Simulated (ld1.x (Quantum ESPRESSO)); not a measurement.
**Scattering properties, TM potential for Cr (Z = 24)**

ld1.x (Quantum ESPRESSO) 7.5 input, shortened:

```
&input
   title='Cr', zed=24., rel=1, dft='PBE', iswitch=3,
   config='[Ar] 3d5 4s1 4p0'
 /
 &inputp
   pseudotype=2, tm=.true., lloc=2,
   nlcc=.true., new_core_ps=.true., rcore=0.90
 /
3
3S  1  0   2.00   0.00  1.50  1.50  0.0
3P  2  1   6.00   0.00  1.15  1.15  0.0
3D  3  2   5.00   0.00  1.50  1.50  0.0
 &test
   configts(1)='3s2 3p6 3d5 4s1 4p0'
 /
```

Occupied shells without a wave of their own: 4s. They enter only through the test configuration that unscreens the potential, and ld1.x also counts them in the model core charge.

The phase is arctan(r·u′/u) with u = r·R(r), unwrapped; energies in Ry, scanned from -7 to 5 Ry. A pole is an energy at which the radial function vanishes at the test radius. The pseudo phase is shifted by a multiple of π to meet the all-electron one at the reference energy, and phase errors are pseudo minus all-electron; the curves can meet again beyond the range given. Levels narrower than the energy grid can be missing from the lists of poles.

| channel | radius (bohr) | reference energy (Ry) | poles, all-electron | poles, pseudo | unbroken range about the reference energy with phases within 0.05 rad | phase error 1 Ry above the reference energy (rad) |
| --- | --- | --- | --- | --- | --- | --- |
| s | 1.65 | -5.44 | -4.87 | -4.87, 3.08 | below -0.5 | -0.000 |
| p | 1.65 | -3.34 | -2.56 | -2.55 | below 2.4 | +0.003 |
| d | 1.65 | -0.21 | 1.06 | 1.12 | below 3.3 | +0.009 |

The potential misses its own reference levels by up to 0.4 eV. ld1.x takes every shell without a wave as core, so the model core holds the 4s electrons as well and exchange and correlation see them twice. This cancels in the reference configuration, but the file is broken for other ones, and its errors say nothing about a proper core correction.

Phases in the d channel:

```json
{"E (Ry)": "-7.00", "all-electron": "1.342", "pseudo": "1.343"}
{"E (Ry)": "-6.48", "all-electron": "1.332", "pseudo": "1.334"}
{"E (Ry)": "-5.96", "all-electron": "1.321", "pseudo": "1.323"}
{"E (Ry)": "-5.44", "all-electron": "1.309", "pseudo": "1.311"}
{"E (Ry)": "-4.92", "all-electron": "1.294", "pseudo": "1.297"}
{"E (Ry)": "-4.40", "all-electron": "1.276", "pseudo": "1.280"}
{"E (Ry)": "-3.88", "all-electron": "1.254", "pseudo": "1.258"}
{"E (Ry)": "-3.36", "all-electron": "1.226", "pseudo": "1.230"}
{"E (Ry)": "-2.84", "all-electron": "1.187", "pseudo": "1.192"}
{"E (Ry)": "-2.32", "all-electron": "1.131", "pseudo": "1.137"}
{"E (Ry)": "-1.80", "all-electron": "1.040", "pseudo": "1.047"}
{"E (Ry)": "-1.28", "all-electron": "0.860", "pseudo": "0.869"}
{"E (Ry)": "-0.76", "all-electron": "0.388", "pseudo": "0.397"}
{"E (Ry)": "-0.24", "all-electron": "-0.675", "pseudo": "-0.675"}
{"E (Ry)": "0.28", "all-electron": "-1.282", "pseudo": "-1.278"}
{"E (Ry)": "0.80", "all-electron": "-1.506", "pseudo": "-1.496"}
{"E (Ry)": "1.32", "all-electron": "-1.621", "pseudo": "-1.607"}
{"E (Ry)": "1.84", "all-electron": "-1.698", "pseudo": "-1.678"}
{"E (Ry)": "2.36", "all-electron": "-1.761", "pseudo": "-1.734"}
{"E (Ry)": "2.88", "all-electron": "-1.821", "pseudo": "-1.784"}
{"E (Ry)": "3.40", "all-electron": "-1.887", "pseudo": "-1.833"}
{"E (Ry)": "3.92", "all-electron": "-1.965", "pseudo": "-1.887"}
{"E (Ry)": "4.44", "all-electron": "-2.070", "pseudo": "-1.950"}
{"E (Ry)": "4.96", "all-electron": "-2.225", "pseudo": "-2.029"}
```

Run time: the run behind this took 1.7 s on one thread (processor not recorded).
